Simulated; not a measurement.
The same path of C2H8OSSi (13 atoms, charge 0, multiplicity 1) was run twice with different band settings. Lost on the way: Si5–H12. Made: S4–H12.

These are results of UKS PBE-D4/6-31G* in the program, not measurements.

Relaxed end points:

```xyz
13
Properties=species:S:1:pos:R:3
C -0.694 -0.727 1.636
O 0.537 -0.292 1.057
C 0.868 -0.971 -0.119
S -0.223 -0.581 -1.598
Si -0.061 1.567 -1.491
H -0.663 -1.812 1.861
H -1.548 -0.523 0.964
H -0.812 -0.161 2.572
H 1.900 -0.680 -0.364
H 0.798 -2.072 -0.007
H -0.890 2.171 -0.397
H 1.372 1.965 -1.291
H -0.561 2.080 -2.808
```

```xyz
13
Properties=species:S:1:pos:R:3
C -0.703 -1.038 1.755
O 0.418 -0.248 1.346
C 0.899 -0.561 0.094
S -0.269 0.116 -1.269
Si 0.455 2.393 -1.450
H -0.465 -2.119 1.710
H -1.590 -0.836 1.125
H -0.919 -0.749 2.793
H 1.857 -0.036 -0.046
H 0.981 -1.652 -0.089
H -0.883 2.794 -0.797
H 0.425 -0.438 -2.299
H -0.184 2.338 -2.858
```

Common settings: movable images 7; climbing image yes; spring 5.0 eV/Å²; optimiser quadratic models (default); force threshold 0.05 eV/Å; iteration limit 60; end points relaxed.

| run | start path |
| --- | --- |
| 1 | through a guess of the saddle point |
| 2 | straight line |

Q: What does each run give, and how far can it be trusted?

A: Run 1: converged after 27 iterations, highest image 2.487 eV above the first end. A vibrational analysis at the climbing image gives one clearly imaginary mode, 353i cm⁻¹: a first-order saddle point.
Run 2: converged after 16 iterations, highest image 2.487 eV above the first end. Neighbouring images differ by up to 1.2 eV, so the band resolves the path poorly. Another band between the same ends (7 images) ends at a top of the same energy, where a vibrational analysis finds 1 clearly imaginary mode.
The orbitals were unrestricted but ended closed-shell.

Wall times: PBE-D4/6-31G* relaxation (2 runs, 13 atoms), 32 to 40 s each; PBE-D4/6-31G* vibrational analysis, 83 s; PBE-D4/6-31G* path search (2 runs, 13 atoms), 3.6 to 5.7 min each. They ran on 2 threads of Intel Xeon Gold 6455B (Sapphire Rapids). Launch command: `dft run input.yaml --threads 2 --pin off --max-ram 3072MiB --backend cpu --events-out ev --progress --plain --runs-dir out`. Each time covers all that its run computed. The hosts were shared with other jobs. The program was a development build.
